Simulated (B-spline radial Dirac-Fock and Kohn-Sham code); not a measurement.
Binding energies of Db³⁵⁺

System: Db³⁵⁺, configuration [Xe] 4f14 5d2 (predicted ground configuration); nuclear rms radius 5.9599 fm (A = 268).

The run's input, task.json:

```json
{"items": [{
  "Z": 105,
  "q": 35,
  "cfg": [[1, 0, 2], [2, 0, 2], [2, 1, 6], [3, 0, 2], [3, 1, 6], [3, 2, 10], [4, 0, 2], [4, 1, 6], [4, 2, 10], [4, 3, 14], [5, 0, 2], [5, 1, 6], [5, 2, 2]],
  "A": 268,
  "rrms": 5.9599,
  "do": ["binding"]
}]}
```

Run with: `python xray_run.py task.json out`

Method: Dirac-Fock (average of configuration) total-energy differences with a finite nucleus, the Breit interaction including its frequency dependence, and self-energy and vacuum-polarisation corrections. Computed with a B-spline atomic structure program. Correlation energy is missing from these numbers. Energies are counted from the vacuum level.

All terms are in eV, carry their sign (relaxation lowers the binding energy) and add up to the binding energy; ⟨r⟩ is the mean radius of the orbital in the initial state.

| subshell | −ε (Koopmans) | relaxation | Gaunt | retardation | QED | binding energy | ⟨r⟩ (bohr) |
| --- | --- | --- | --- | --- | --- | --- | --- |
| K | 163169.8 | -101.83 | -856.25 | 83.61 | -414.28 | 161881.1 | 0.011 |
| L1 | 33274.3 | -53.72 | -113.47 | 9.45 | -75.23 | 33041.3 | 0.045 |
| L2 | 32268.4 | -60.77 | -187.68 | 15.22 | -11.73 | 32023.4 | 0.036 |
| L3 | 24689.8 | -51.29 | -108.83 | 28.01 | -10.94 | 24546.8 | 0.048 |
| M1 | 9660.9 | -24.95 | -24.55 | 2.25 | -17.46 | 9596.2 | 0.119 |
| M2 | 9196.2 | -26.88 | -39.42 | 2.54 | -3.25 | 9129.2 | 0.111 |
| M3 | 7371.5 | -22.07 | -22.45 | 6.05 | -3.15 | 7329.9 | 0.133 |
| M4 | 6661.4 | -26.04 | -17.46 | 1.85 | 1.06 | 6620.8 | 0.114 |
| M5 | 6327.4 | -24.56 | -12.56 | 2.01 | 0.29 | 6292.6 | 0.120 |
| N1 | 3473.6 | -7.05 | -6.70 | 0.66 | -4.92 | 3455.6 | 0.255 |
| N2 | 3252.8 | -7.37 | -10.54 | 0.68 | -0.80 | 3234.8 | 0.252 |
| N3 | 2733.5 | -5.41 | -5.62 | 1.66 | -0.83 | 2723.3 | 0.290 |
| N4 | 2389.5 | -5.98 | -3.79 | 0.38 | 0.33 | 2380.5 | 0.282 |
| N5 | 2298.9 | -5.46 | -2.52 | 0.44 | 0.13 | 2291.5 | 0.292 |
| N6 | 1851.7 | -6.62 | -0.93 | -0.01 | 0.35 | 1844.5 | 0.271 |
| N7 | 1825.8 | -6.32 | -0.32 | 0.01 | 0.26 | 1819.4 | 0.276 |
| O1 | 1586.6 | -0.99 | -2.21 | 0.22 | -1.56 | 1582.1 | 0.491 |
| O2 | 1481.5 | -1.03 | -3.28 | 0.21 | -0.24 | 1477.2 | 0.498 |
| O3 | 1315.9 | -0.72 | -1.80 | 0.56 | -0.26 | 1313.7 | 0.557 |
| O4,5 | 1151.8 | -0.63 | -0.91 | 0.15 | 0.07 | 1150.5 | 0.588 |

For the deepest level, K (1s), the Breit terms make up -0.477 % of the binding energy, QED -0.256 % and orbital relaxation -0.063 %.

Spin-orbit splittings: 2p 7476.6 eV, 3p 1799.3 eV, 3d 328.2 eV, 4p 511.5 eV, 4d 88.99 eV, 4f 25.13 eV, 5p 163.5 eV.

Going to the tabulated ground configuration of the next ion removes an electron from O4,5 (5d), computed at 1150.5 eV. NIST lists 1168 ± 5 eV as the ionisation energy of this species (theoretical), +17.54 eV from the computed value. Where a p, d or f shell is open in either ion the computed value averages over both j values and all terms, while the table refers to the lowest levels; that difference holds spin-orbit splitting (largest in heavy or highly charged ions), term energies where several electrons share open shells, and correlation, and it can reach 10 % or more.
